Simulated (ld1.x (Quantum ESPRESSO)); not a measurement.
**Transferability test, ultrasoft potential for neon (Ne)**

* Element: Ne
* Generator: ld1.x (Quantum ESPRESSO) 7.5
* Type: ultrasoft
* Functional: PW91
* Relativity: non-relativistic
* Frozen core: [He]
* Valence charge: 8
* Reference configuration: 2s2 2p6
* Partial waves: 2s (bound): rcut 0.65, rcutus 0.70 bohr; 2s channel at 0.05 Ry: rcut 0.65, rcutus 0.70 bohr; 2p (bound): rcut 0.80, rcutus 1.00 bohr; 2p channel at -0.55 Ry: rcut 0.80, rcutus 1.00 bohr; 3d channel at 0.1 Ry: rcut 0.65, rcutus 0.90 bohr; 3d channel at 1.95 Ry: rcut 0.65, rcutus 0.90 bohr
* Local potential: all-electron potential smoothed inside 0.55 bohr (lloc = -1)
* Core correction: Bessel-smoothed model core, default radius (core density twice the valence density)
* Augmentation charge: PSQ, inside the norm-conserving radii

Energies are relative to the spin-unpolarised reference configuration 2s2 2p6; without spin polarisation the order of configurations can differ from experiment.

Its overlap operator is not positive definite in a basis up to 400 Ry (lowest eigenvalue d -878.46), so the file is unfit for use: the generalised eigenproblem breaks down once the basis is large enough, and its test numbers describe a broken file.

| valence configuration | charge | ΔE all-electron (eV) | error AE − PS (meV) |
| --- | --- | --- | --- |
| 2s2 2p5 | +1 | 22.604 | +15 |
| 2s2 2p4 | +2 | 66.022 | +95 |
| 2s2 2p3 | +3 | 133.619 | +282 |
| 2s1 2p6 | +1 | 45.804 | -2.4 |
| 2s2 2p5.5 | +0.5 | 8.929 | +2.6 |
| 2s2 2p2 | +4 | 228.428 | +557 |

Levels in the configuration 2s2 2p5:

```
level  all-electron (eV)  pseudo (eV)
   2s            -55.578      -55.568
   2p            -32.413      -32.375
```

The ghost test of this file was not conclusive.

Time and hardware: the calculation behind this needed 0.71 s on one thread (processor not recorded).
